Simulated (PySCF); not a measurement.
7-fluoro-1H-indole, C8H6FN.
SMILES with atom numbers: `[F:1][c:2]1[cH:3][cH:4][cH:5][c:6]2[cH:7][cH:8][nH:9][c:10]12` (hydrogens: H11 on C3; H12 on C4; H13 on C5; H14 on C7; H15 on C8; H16 on N9)

All values: CAM-B3LYP/def2-SVPD (PySCF, non-relativistic), on one gas-phase PBE0-D3(BJ)/def2-SVP geometry that isn't relaxed in the solvent. The solvent is an IEF-PCM continuum (Bondi radii, 1.10 Å for H, scaled by 1.2). Specific hydrogen bonds and non-electrostatic terms are outside this model.

Gas phase at CAM-B3LYP/def2-SVPD: HOMO -7.30 eV, LUMO 0.55 eV, dipole 1.63 D.

Problem. What does the continuum do to the energy, the frontier levels and the dipole at CAM-B3LYP/def2-SVPD in tetrahydrofuran and acetonitrile?

Solution. 
```json
{"solvent": "tetrahydrofuran", "ε": "7.426", "E(solvent) − E(gas) (kcal/mol)": "-4.79", "polarisation term (kcal/mol)": "-5.42", "distortion of the solute (kcal/mol)": "0.63", "HOMO (eV)": "-7.29", "LUMO (eV)": "0.55", "dipole (D)": "2.15"}
{"solvent": "acetonitrile", "ε": "35.69", "E(solvent) − E(gas) (kcal/mol)": "-5.83", "polarisation term (kcal/mol)": "-6.77", "distortion of the solute (kcal/mol)": "0.94", "HOMO (eV)": "-7.31", "LUMO (eV)": "0.53", "dipole (D)": "2.26"}
```

The first energy column is the sum of the next two and covers electrostatics alone. From tetrahydrofuran to acetonitrile the lowering changes by a factor 1.22, Onsager's factor (ε − 1)/(2ε + 1) by 1.18 and ε itself by 4.8.

Problem. Which radius a makes the point-dipole formula ΔE = −[(ε − 1)/(2ε + 1)]·μ²/a³ give the value in acetonitrile, with the gas-phase dipole?

Solution. μ = 0.640 au and |ΔE| = 0.00929 Eh give a = 1.46 Å; the farthest nucleus lies 3.52 Å from the centroid of the nuclei, so such a sphere wouldn't even hold the nuclei. The formula assumes a rigid point dipole at the centre of a sphere.

Problem. How does the static polarisability (CAM-B3LYP/def2-SVPD, frozen core, with the continuum's full static response) change?

Solution. 
```tsv
medium	isotropic (au)	principal values (au)	⟨r²⟩ of the electrons (bohr²)
gas	98.4	55.4, 105.1, 134.6	1232.4
tetrahydrofuran	132.0	72.6, 141.1, 182.3	1230.8
acetonitrile	140.4	78.4, 149.8, 193.0	1230.5
```

The isotropic value in acetonitrile is 1.43 times the gas-phase one; no cavity-field correction is applied. ⟨r²⟩ is taken about the centre of nuclear charge.

The run took 58 s on an Arm Neoverse V1 with one thread (shared host). This is the whole response run at CAM-B3LYP/def2-SVPD in acetonitrile, SCF included.
